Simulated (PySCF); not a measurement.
The PySCF input:
```python
from pyscf import gto, scf, mcscf
import numpy

mol = gto.Mole()
mol.atom = '''
    Si    0.702406    0.129375    0.061010
    F     1.208007   -0.524780    1.427851
    F     0.891840    1.680939    0.390513
    F     2.932261   -0.367116   -1.674326
    Si   -1.340839   -0.532804   -0.724244
    N    -2.665720   -0.228375    0.326878
    H    -1.658305    0.195746   -1.956182
    H    -1.345836   -1.984175   -0.930977
    H    -2.777614   -0.765919    1.171215
    H    -2.989692    0.713624    0.475394
'''
mol.basis = 'sto-3g'
mol.charge = 0
mol.spin = 0
mol.verbose = 3
mol.build()

mf = scf.RHF(mol)
mf.kernel()
mc = mcscf.CASSCF(mf, 4, 4)
mc.fix_spin_(ss=0.0)
mc.kernel()
occ = numpy.linalg.eigvalsh(mc.fcisolver.make_rdm1(mc.ci, mc.ncas, mc.nelecas))[::-1]
ss = mc.fcisolver.spin_square(mc.ci, mc.ncas, mc.nelecas)[0]
print('natural occupations', occ.round(4), ' <S^2>', round(ss, 4))
```

Problem. What does this run give for the total energy, number of basis functions, SCF-reference Mulliken (on the basis functions themselves) charges in atom order, natural occupations of the active orbitals, SCF-reference HOMO-LUMO gap, nuclear repulsion energy?

Solution. 
```
Quantity                                                                                                                                                                      Value
--------------------------------------------------------------------------------  -------------------------------------------------------------------------------------------------
total energy                                                                                                                                                         -921.361323 Ha
number of basis functions                                                                                                                                                        42
SCF-reference Mulliken (on the basis functions themselves) charges in atom order  Si1 0.77, F2 -0.32, F3 -0.32, F4 -0.27, Si5 0.70, N6 -0.61, H7 -0.14, H8 -0.14, H9 0.16, H10 0.16
natural occupations of the active orbitals                                                                                                                   1.98, 1.33, 0.67, 0.02
SCF-reference HOMO-LUMO gap                                                                                                                                                 7.68 eV
nuclear repulsion energy                                                                                                                                                365.6202 Eh
```
